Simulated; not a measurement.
Reaction (cleavage of the Ge–B bond): `C[B]([GeH3])[AlH][F]` + `OCS` → `OC[S][GeH3]` + `C[BH][AlH][F]`

Program: an electronic-structure code. Geometries: PBE0-D4/def2-TZVP. ΔE: electronic, gas phase. CCSD(T)/CBS adds triple-zeta CCSD(T) − MP2 to the extrapolated MP2 energy (def2 sets, frozen cores). DFT in def2-TZVPP. B3LYP here is the variant with VWN-RPA as its local correlation; programs differ in this. For Ge outer-core shells are correlated without core-valence functions, which leaves a few kJ/mol of doubt a bond. Scalar relativity is left out up to krypton. One conformer a species, not always the lowest.

`C[B]([GeH3])[AlH][F]`:

Cartesian coordinates in Å:
```
C 1.573 0.719 -0.149
B 0.212 -0.035 -0.142
Ge -1.325 0.767 0.999
Al -0.179 -1.879 -1.125
F -0.909 -1.810 -2.612
H 1.531 1.786 0.082
H 2.088 0.253 0.714
H 2.226 0.550 -1.008
H -0.855 1.816 2.030
H -2.153 -0.298 1.748
H -2.300 1.472 0.031
H 0.091 -3.341 -0.567
```

`OCS`:

Cartesian coordinates in Å:
```
O -0.420 -1.165 -0.107
C 0.307 -0.003 0.203
S -0.800 1.388 0.439
H 0.207 -1.878 -0.265
H 0.842 -0.092 1.156
H 1.032 0.242 -0.579
H -1.167 1.507 -0.847
```

`OC[S][GeH3]`:

Cartesian coordinates in Å:
```
O 1.908 -0.865 -0.255
C 1.279 -0.070 0.698
S -0.374 -0.654 1.225
Ge -1.609 0.252 -0.375
H 1.374 -0.879 -1.055
H 1.894 -0.110 1.597
H 1.194 0.976 0.382
H -3.048 -0.219 -0.148
H -1.110 -0.217 -1.757
H -1.508 1.787 -0.312
```

`C[BH][AlH][F]`:

```xyz
9

C     1.154   -0.606    0.643
B    -0.329   -0.149    0.545
Al   -1.182    0.991   -1.042
F    -1.682    0.173   -2.397
H     1.106   -1.621    0.205
H     1.891   -0.058    0.055
H     1.521   -0.753    1.662
H    -1.060   -0.540    1.419
H    -1.419    2.562   -1.090
```

```csv
level,ΔE (kcal/mol),difference from CCSD(T)/CBS
PBE-D4,-10.7,0.4
r2SCAN-D4,-11.7,-0.6
PBE0-D4,-11.2,-0.1
B3LYP-D4,-12.1,-1.0
ωB97M-V,-12.0,-0.9
PBE,-10.7,0.4
MP2/def2-TZVPP,-12.5,-1.4
HF/CBS(def2),-14.4,-3.3
MP2/CBS(def2),-12.5,-1.4
CCSD/CBS(def2),-11.1,0.0
CCSD(T)/CBS,-11.1,0
```

Largest T1 diagnostic among the species: 0.013.

In def2-TZVPP, CCSD(T) changes the Hartree–Fock value by +3.2 kcal/mol (the triples alone add −0.1 kcal/mol) and MP2 changes it by +1.8 kcal/mol.

CCSD(T)/CBS has its own doubt, a few kJ/mol and more with outer-core shells, so smaller differences from it don't rank the levels.

Wall times of runs on species here (7 to 12 atoms): PBE-D4/def2-TZVPP single point (4 runs), 1.1 to 3.9 s each; B3LYP-D4/def2-TZVPP single point (4 runs), 1.6 to 8.5 s each; r2SCAN-D4/def2-TZVPP single point (4 runs), 1.9 to 9 s each; wB97M-V/def2-TZVPP single point (4 runs), 3.8 to 20 s each; PBE0-D4/def2-TZVP relaxation (4 runs), 11 to 59 s each; CCSD(T)/def2-TZVPP single point (4 runs), 12 s to 6.9 min each. They ran on 2 to 4 threads of various Arm Neoverse and Intel Xeon processors. The hosts were shared, so the times are rough. The program was a development build.
